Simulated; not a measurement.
A set of 12 reactions (carbene extrusion), with CCSD(T)/CBS values in kJ/mol:

```tsv
reaction	ΔE
`C[Si](O)(O)F` → `[CH2]` (triplet) + `O[SiH](O)F`	488.1
`Cl[CH2][GeH3]` → `[CH2]` (triplet) + `[Cl][GeH3]`	322.0
`CC(C)C(C)Cl` → `CCC(C)Cl` + `[CH2]` (triplet)	437.8
`O[SiH2]C(F)[TeH]` → `[CH]F` + `O[SiH2][TeH]`	293.6
`FC[C@@]1(F)O[C@H]1F` → `FC1OC1(F)F` + `[CH2]` (triplet)	422.5
`O=CNCF` → `NC=O` + `[CH]F`	365.8
`[CH3][Mg][F]` → `[CH2]` (triplet) + `[F][MgH]`	469.8
`[F][GeH2][CH2]Cl` → `[CH2]` (triplet) + `[F][GeH2][Cl]`	317.0
`OCB(F)Br` → `[CH2]` (triplet) + `OB(F)Br`	248.7
`C[O][Ti]([F])([Cl])[SeH]` → `[CH2]` (triplet) + `[OH][Ti]([F])([Cl])[SeH]`	403.3
`C[SiH2][AlH][OH]` → `[CH2]` (triplet) + `[OH][AlH][SiH3]`	471.0
`CC(=N)C(N)F` → `[CH]F` + `CC(=N)N`	365.8
```

Calculated with an electronic-structure code (gas phase, PBE0-D4/def2-TZVP geometries, no zero-point term in ΔE). CCSD(T)/CBS adds triple-zeta CCSD(T) − MP2 to the extrapolated MP2 energy (def2 sets, frozen cores). Small cases extrapolate CCSD(T) itself. Functionals use def2-TZVPP. B3LYP here is the variant with VWN-RPA as its local correlation; programs differ in this. Triplets are unrestricted, without spin–orbit coupling. def2 core potentials past Kr. For Br, Ge, Mg, Se, Te, Ti outer-core shells are correlated without core-valence functions, which leaves a few kJ/mol of doubt a bond. Scalar relativity is left out up to krypton. One conformer a species, not always the lowest.

Problem. Give the mean, mean absolute and largest difference (level minus CCSD(T)/CBS, kJ/mol) for: PBE-D4, PBE0-D4, B3LYP-D4, ωB97X-V, ωB97M-V, B2PLYP, r2SCAN, B3LYP, HF/def2-TZVPP, MP2/def2-TZVPP, CCSD(T)/def2-TZVPP, SCS-MP2/def2-QZVPP, HF/CBS(def2), CCSD/CBS(def2). (Best estimate.)

Solution. The calculation gave: 
```
             level    mean  mean absolute  largest
            PBE-D4     8.3            8.3     17.0
           PBE0-D4     1.7            8.6     24.4
          B3LYP-D4    -6.8            6.8    -12.3
           ωB97X-V     7.6            7.6     15.3
           ωB97M-V    -0.2            2.6      6.4
            B2PLYP    -9.3            9.3    -15.2
            r2SCAN   -15.5           23.5    -31.2
             B3LYP   -17.2           17.2    -27.0
     HF/def2-TZVPP  -129.1          129.1   -166.4
    MP2/def2-TZVPP     4.9            7.5     22.6
CCSD(T)/def2-TZVPP   -10.4           10.4    -14.5
SCS-MP2/def2-QZVPP     7.5            7.5     12.6
      HF/CBS(def2)  -129.4          129.4   -166.8
    CCSD/CBS(def2)   -10.2           10.2    -13.3
```

The largest T1 diagnostic in the set is 0.023, for `[OH][Ti]([F])([Cl])[SeH]` (customary mark 0.02).

CCSD(T)/CBS is a level of theory with its own doubt, and the functionals carry their triple-zeta basis error, so these figures describe this set and don't rank the functionals.

Wall times of runs on species here (3 to 17 atoms): PBE-D4/def2-TZVPP single point (26 runs), 0.35 to 7 s each on 2 to 4 threads, plus one NVIDIA H100 GPU for 2 of the runs; B97M-V/def2-TZVPP single point (20 runs), 0.85 to 17 s each on 2 to 4 threads, plus one NVIDIA H100 GPU for one of the runs; MP2/def2-QZVPP single point (19 runs), 6 to 48 s each on 2 to 4 threads, plus one NVIDIA H100 GPU for 3 of the runs; PBE0-D4/def2-TZVP vibrational analysis (19 runs), 1.9 s to 6.1 min each on 2 to 4 threads, plus one NVIDIA H100 GPU for one of the runs. They ran on various AMD EPYC, Arm Neoverse and Intel Xeon processors (where recorded). Some hosts and some GPUs were shared, and the program was a development build.
